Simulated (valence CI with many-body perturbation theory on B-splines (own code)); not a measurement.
## Which ion has this spectrum?

A relativistic CI+MBPT calculation for an atom or ion with 39 electrons gives these levels (cm⁻¹):

| J | Parity | E | g |
| --- | --- | --- | --- |
| 3/2 | even | 0 | 0.76 |
| 5/2 | even | 724243 | 1.06 |
| 3/2 | even | 750350 | 1.15 |
| 9/2 | even | 774953 | 1.02 |
| 7/2 | even | 777828 | 1.03 |
| 1/2 | even | 778231 | 1.77 |
| 5/2 | even | 897091 | 1.20 |
| 7/2 | even | 1490638 | 1.14 |
| 9/2 | even | 1517808 | 1.13 |
| 3/2 | even | 1537985 | 1.09 |
| 1/2 | even | 1553424 | 1.55 |
| 5/2 | even | 1553813 | 1.34 |
| 11/2 | even | 1563618 | 1.08 |
| 7/2 | even | 1603892 | 1.07 |

The energies are calculated, and their last digits are not significant.

Which is it?
A. No63+
B. Fm61+
C. Md62+
D. Lr64+

C. Md62+, ground level (4d3/2^3) J=3/2.

Cost: the run behind this took 39 s on one thread of Intel Xeon at 2.3 GHz. The host was shared, so the time is rough.
